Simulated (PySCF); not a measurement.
Cost of one run: shielding job, C6H11GaO.

Method: GIAO PBE0/pcSseg-1 NMR shielding, non-relativistic, gas phase (PySCF 2.14.0, density-fitted response routines). Geometry: GFN2-xTB. Work: shieldings, charges and field gradients, density and orbital grids written, density fitting. A driver script takes a list of jobs; this job's settings line and coordinates (Å) are shown.

Command:
```bash
OMP_NUM_THREADS=1 python probes_run.py task.json out
```

Input:
```
{"job": {"kind": "nmr", "xc": "PBE0", "basis": "pcSseg-1"}, "charge": 0, "multiplicity": 1}
C      1.159908     1.747580    -0.233726
C      1.392504     0.485865     0.085333
C      2.760769    -0.044938     0.389884
C      0.304250    -0.553073     0.173810
O     -0.956643     0.014596    -0.127481
C     -2.147292    -0.769510    -0.118902
C     -2.183968    -2.059699     0.166252
Ga    -2.651842     1.081316    -0.619008
H      1.957616     2.467565    -0.290622
H      0.165682     2.116991    -0.450814
H      2.790875    -0.467821     1.393307
H      3.502102     0.745227     0.319966
H      3.023313    -0.835923    -0.311488
H      0.517085    -1.367169    -0.534380
H      0.283592    -0.976067     1.188919
H     -3.127922    -2.576729     0.150132
H     -1.319830    -2.656249     0.424605
H     -2.551083     1.524608    -2.108328
H     -2.928919     2.132679     0.495079
```

Hardware: Arm Neoverse N1, one thread, shared host with 64 logical CPUs at a one-minute load of 60. PySCF's memory limit was set to 1040 MB.

Task: How large is the basis?

Result: 215 functions for 86 electrons, with 1188 fitting functions; the fitted three-index integrals, 1188 × 215 × 216/2 numbers of 8 bytes, come to 210 MiB.

Task: Estimate the wall time.

Result: About 1.7 min. The SCF took 12 cycles.

Task: Estimate the peak memory.

Result: About 1.1 GiB. Peak memory is the resident size of the whole Python process, interpreter and libraries included.

The SCF part of the output:
```
coarse grid: 70872 points
cycle   1  E = -2234.2526399254  dE =  4.105e-01  |g| = 1.081e+00  |ddm| = 4.062e+00
cycle   2  E = -2234.1795796160  dE =  7.306e-02  |g| = 1.285e+00  |ddm| = 1.294e+00
cycle   3  E = -2234.3742174298  dE = -1.946e-01  |g| = 1.517e-01  |ddm| = 7.946e-01
cycle   4  E = -2234.3771030998  dE = -2.886e-03  |g| = 8.274e-02  |ddm| = 1.392e-01
cycle   5  E = -2234.3783241393  dE = -1.221e-03  |g| = 1.435e-02  |ddm| = 6.751e-02
cycle   6  E = -2234.3783675470  dE = -4.341e-05  |g| = 4.985e-03  |ddm| = 1.684e-02
cycle   7  E = -2234.3783733450  dE = -5.798e-06  |g| = 1.471e-03  |ddm| = 4.671e-03
final grid: 150840 points
cycle   8  E = -2234.3784512700  dE =  6.518e-07  |g| = 2.249e-03  |ddm| = 3.433e-03
cycle   9  E = -2234.3784490327  dE =  2.237e-06  |g| = 3.735e-03  |ddm| = 4.522e-03
cycle  10  E = -2234.3784524624  dE = -3.430e-06  |g| = 3.197e-04  |ddm| = 2.961e-03
cycle  11  E = -2234.3784524846  dE = -2.215e-08  |g| = 5.427e-05  |ddm| = 2.939e-04
cycle  12  E = -2234.3784524851  dE = -5.493e-10  |g| = 8.645e-06  |ddm| = 3.810e-05
converged SCF energy = -2234.3784524851
```

On the final grid dE counts from the start density on that grid.

The host was shared with other jobs, so the times are rough.
